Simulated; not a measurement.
The structure below was handed to an optimiser as a first guess. [TiOF]+, start shape: linear.

```xyz
3

Ti     0.0000     0.0000     0.0451
O      0.0000     0.0000     2.0683
F      0.0000     0.0000    -2.1134
```
Charge +1, spin multiplicity 1.

The numbers are results of PBE/def2-TZVP, restricted as run, not measurements.

After 6 energy evaluations the energy has fallen by 3.27 eV and the intended bonds are there, in a shape that is linear. The end point (C∞v): saddle of order 2, 343i, 343i cm⁻¹. The lowest imaginary mode moves mainly O2, F3, Ti1. The symmetry of the start probably held the run here.
Followed downhill from there, the structure relaxes by a further 1.69 eV and now the bonds are those of the previous point, in a shape that is bent, 107° (now against before: F–Ti 1.73 against 1.83 Å; sorted bond angles differing by up to 73°). The end point (Cs): minimum.

Final distances Ti1–O2 1.575 Å, Ti1–F3 1.730 Å; angles at Ti1 107°.

Bonds are judged by distance (1.2 times the sum of covalent radii, 1.32 for bridging hydrogen, 1.5 where pieces are held stiffly; atoms across a flat four-ring of two O, N, S or halogen bridges, and doubly bridged s-block atoms, are not joined).
